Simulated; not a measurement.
Values are calculated unless marked as measured or tabulated.
Task: These are the eigenvalues of the occupied orbitals of an atom or ion with whole-number occupations (eV). Level of theory: scalar-relativistic Kohn-Sham, LDA (Slater exchange, Perdew-Wang correlation), spin-polarised, spherical densities, finite nucleus; Fermi nuclear charge, rms radius of each element as measured or else 0.836 A^(1/3) + 0.57 fm (a radial shooting solver on a logarithmic mesh with Libxc functionals).

1s up: -104079.0
1s down: -104078.8
2s up: -19160.72
2s down: -19160.58
2p up: -16166.58
2p down: -16166.39
3s up: -4779.712
3s down: -4779.554
3p up: -3938.132
3p down: -3937.959
3d up: -3153.941
3d down: -3153.775
4s up: -1198.409
4s down: -1198.151
4p up: -922.7743
4p down: -922.4974
4d up: -627.5434
4d down: -627.2337
4f up: -308.2203
4f down: -307.8777
5s up: -276.0815
5s down: -275.0447
5p up: -192.6131
5p down: -191.5966
5d up: -100.7173
5d down: -99.8705
6s up: -61.4795
6s down: -61.2884
6p up: -41.1060
6p down: -40.9948

Which element is it, and in what charge state? The configuration may be excited. Open shells, if any, are filled with parallel spins first.

Result: Z = 88, radium, charge +3: Ra3+ in [Kr] 4d10 4f14 5s2 5p5 5d10 6s2 6p6. The list shows which subshells hold electrons but not how many an open one holds; the 1s level, -3824.8 hartree, gives Z - s = 87.5 by -(Z - s)^2/2, which with screening and relativity narrows Z to a few neighbours, and the depths of the outer levels then fix element, charge and occupations together.

Timing: the run behind this needed 0.51 s of wall time on one thread (processor not recorded).
